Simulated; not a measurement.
The bohrium ion Bh+, configuration [Rn] 5f14 6d4 7s2 (the NIST ground configuration).

Method: scalar-relativistic Kohn-Sham, PBE, spin-polarised, spherical densities, point nucleus; open shells are filled with parallel spins first (spin-orbit coupling, left out, can overturn this in heavy ions); hard spherical wall at 1.5 bohr; computed with a radial shooting solver on a logarithmic mesh with Libxc functionals.

Energy parts (eV):
total: -1128980.73
kinetic: 1468471.13
electron-nucleus: -3004119.81
Hartree: 424068.02
exchange-correlation: -17400.07

Orbitals (lengths in bohr, moments of r in powers of bohr):
orbital,occ.,eigenvalue (eV),<r^2>
1s up,1,-170599.3,0.0001632
1s down,1,-170599.3,0.0001632
2s up,1,-33816.91,0.002392
2s down,1,-33816.10,0.002392
2p up,3,-26017.19,0.002398
2p down,3,-26016.43,0.002398
3s up,1,-8806.156,0.01550
3s down,1,-8805.782,0.01550
3p up,3,-6714.589,0.01810
3p down,3,-6714.198,0.01810
3d up,5,-5347.385,0.01536
3d down,5,-5346.752,0.01536
4s up,1,-2324.537,0.06980
4s down,1,-2323.824,0.06981
4p up,3,-1649.803,0.08683
4p down,3,-1649.168,0.08681
4d up,5,-1129.966,0.09395
4d down,5,-1129.204,0.09392
4f up,7,-627.3825,0.08690
4f down,7,-626.6222,0.08685
5s up,1,-464.4206,0.2822
5s down,1,-462.7183,0.2824
5p up,3,-250.3687,0.3821
5p down,3,-248.9068,0.3823
5d up,5,-72.5125,0.5019
5d down,5,-71.1333,0.5008
6s up,1,31.5884,0.9031
6s down,1,34.3145,0.8985
5f up,7,94.2028,0.6642
5f down,7,95.9131,0.6602
6p up,3,116.9393,0.9799
6p down,3,120.5049,0.9766
6d up,4,215.2555,0.9842
6d down,0,219.1123,0.9833
6f up,0,334.4623,0.9102
6f down,0,338.0490,0.9128
7s up,1,396.7858,0.9664
7s down,1,399.2619,0.9696
7p up,0,517.2383,0.9441
7p down,0,519.4958,0.9460
7d up,0,634.0567,0.9129
7d down,0,636.2721,0.9138

The highest occupied level is 7s down at 399.26 eV. The configuration is held as typed, so some empty levels lie below it. Summed over all electrons, <r^2> = 33.81 bohr^2, which gives a Langevin (diamagnetic) susceptibility term of -26.8 x 10^-6 cm^3/mol. The density falls to 0.001 e/bohr^3 at r = 1.49 bohr.

Cost: the run behind this needed 0.24 s of wall time on one thread (processor not recorded).
